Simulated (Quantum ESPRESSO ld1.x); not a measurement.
Values are calculated unless marked as measured or tabulated.
Q: Species: the fermium ion Fm+. Configuration: [Hg] 5f12 6p5 7s2 (not the ground configuration). Level of theory: scalar-relativistic Kohn-Sham, BLYP, spin-unpolarised, spherical densities, point nucleus (ld1.x of Quantum ESPRESSO 7.5). Some entries of the table are withheld. Estimate them.

orbital  occ.  eigenvalue (eV)  <r> (bohr)
1s          2          -143017     0.01196
2s          2         -27642.4     0.05020
2p          6         -22157.4     0.04811
3s          2         -7165.92      0.1299
3p          6         -5674.29      0.1364
3d         10         -4557.32      0.1246
4s          2         -1917.77      0.2790
4p          6         -1433.11         (1)
4d         10         -1007.61      0.3149
4f         14         -577.211      0.3047
5s          2         -448.265      0.5659
5p          6         -293.019      0.6433
5d         10         -147.439      0.7435
6s          2         -71.0346         (2)
6p          5         -35.2938       1.582
5f         12         -15.7913         (3)
7s          2         -10.9836         (4)

A: 
(1) 4p <r> (bohr): 0.3048
(2) 6s <r> (bohr): 1.245
(3) 5f <r> (bohr): 1.095
(4) 7s <r> (bohr): 3.308

The calculation behind this took 0.72 s of wall time on one thread (processor not recorded).
